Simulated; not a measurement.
Reaction (formal exchange of groups at a B–C bond): `B/C=C(\C)O` + `C[CH2][ZnH]` → `[BH2][Zn][CH2]C` + `C=C(C)O`

Computed with an electronic-structure code on PBE0-D4/def2-TZVP structures; ΔE is electronic, products minus reactants. CCSD(T)/CBS adds triple-zeta CCSD(T) − MP2 to the extrapolated MP2 energy (def2 sets, frozen cores). DFT in def2-TZVPP. Scalar relativity is left out up to krypton. Each species was taken in one conformer, which may not be the lowest.

```json
{"level": "PBE-D4", "ΔE (kJ/mol)": "82.8", "difference from CCSD(T)/CBS": "15.1"}
{"level": "r2SCAN-D4", "ΔE (kJ/mol)": "83.5", "difference from CCSD(T)/CBS": "15.8"}
{"level": "ωB97M-V", "ΔE (kJ/mol)": "75.0", "difference from CCSD(T)/CBS": "7.3"}
{"level": "r2SCAN", "ΔE (kJ/mol)": "82.7", "difference from CCSD(T)/CBS": "15.0"}
{"level": "PBE0", "ΔE (kJ/mol)": "76.7", "difference from CCSD(T)/CBS": "9.0"}
{"level": "HF/def2-TZVPP", "ΔE (kJ/mol)": "67.3", "difference from CCSD(T)/CBS": "-0.4"}
{"level": "MP2/def2-TZVPP", "ΔE (kJ/mol)": "75.8", "difference from CCSD(T)/CBS": "8.1"}
{"level": "CCSD/def2-TZVPP", "ΔE (kJ/mol)": "66.7", "difference from CCSD(T)/CBS": "-1.0"}
{"level": "CCSD(T)/def2-TZVPP", "ΔE (kJ/mol)": "70.0", "difference from CCSD(T)/CBS": "2.3"}
{"level": "SCS-MP2/def2-QZVPP", "ΔE (kJ/mol)": "70.1", "difference from CCSD(T)/CBS": "2.4"}
{"level": "CCSD(T)/CBS", "ΔE (kJ/mol)": "67.7", "difference from CCSD(T)/CBS": "0"}
```

Largest T1 diagnostic among the species: 0.013.

From PBE to PBE0 (25 % exact exchange), in def2-TZVPP and without D4, ΔE moves by −3.2 kJ/mol. The D4 term adds +4.7 kJ/mol with B3LYP and +2.5 kJ/mol with PBE0; it sums over pairs of atoms, weighted by their polarisabilities, and B3LYP, whose exchange is more repulsive, gets the larger term.

B3LYP here is the variant with VWN-RPA as its local correlation; programs differ in this.

Wall-clock times of runs on species here (9 to 12 atoms): PBE-D4/def2-TZVPP single point (4 runs), 0.95 to 2.4 s each; r2SCAN-D4/def2-TZVPP single point (4 runs), 1.4 to 4.6 s each; B97M-V/def2-TZVPP single point (2 runs), 4.9 to 6.5 s each; MP2/def2-QZVPP single point (2 runs), 7 to 12 s each; PBE0-D4/def2-TZVP relaxation (4 runs), 7 to 50 s each; PBE0-D4/def2-TZVP vibrational analysis (2 runs), 61 to 71 s each. They ran on 4 threads of various AMD EPYC and Arm Neoverse processors. The hosts were shared with other jobs. The program was a development build.
